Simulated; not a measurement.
Consider the formal exchange of groups at the Se–Al bond: `[CH3][Al]([CH3])[SeH]` + `C=CC=[Se]` → `C=CC(=[Se])[SeH]` + `[CH3][AlH][CH3]`.

Calculated with an electronic-structure code (gas phase, PBE0-D4/def2-TZVP geometries, no zero-point term in ΔE). CCSD(T)/CBS adds triple-zeta CCSD(T) − MP2 to the extrapolated MP2 energy (def2 sets, frozen cores). Functionals use def2-TZVPP. HSE06 is defined as in plane-wave codes. For Se outer-core shells are correlated without core-valence functions, which leaves a few kJ/mol of doubt a bond. Scalar relativity is left out up to krypton. Each species was taken in one conformer, which may not be the lowest.

CCSD(T)/CBS gives +1.61 eV.

Question: Another level gave +1.81 eV. Which?
A. PBE-QIDH/def2-TZVPP
B. B97M-V/def2-TZVPP
C. HF/def2-TZVPP
D. HSE06-D4/def2-TZVPP

Answer: C. HF/def2-TZVPP 1.81, HSE06-D4 1.54, PBE-QIDH 1.59, B97M-V 1.39 eV.

Largest T1 diagnostic among the species: 0.018.

The D4 term adds −0.06 eV with B3LYP and −0.03 eV with PBE0; it sums over pairs of atoms, weighted by their polarisabilities, and B3LYP, whose exchange is more repulsive, gets the larger term. From r2SCAN to r2SCAN0 (25 % exact exchange), in def2-TZVPP and without D4, ΔE moves by +0.08 eV.

B3LYP here is the variant with VWN-RPA as its local correlation; programs differ in this.

CCSD(T)/CBS has its own doubt, a few kJ/mol and more with outer-core shells, so smaller differences from it don't rank the levels.

Wall times of runs on species here (8 to 11 atoms): PBE0-D4/def2-TZVPP single point (4 runs), 1.9 to 4.6 s each; PBE0-D4/def2-TZVP vibrational analysis (4 runs), 90 s to 3.8 min each. They ran on 2 to 4 threads of Intel Xeon 6975P-C or Intel Xeon Platinum 8259CL (where recorded). Some hosts were shared, so the times are rough. The program was a development build.
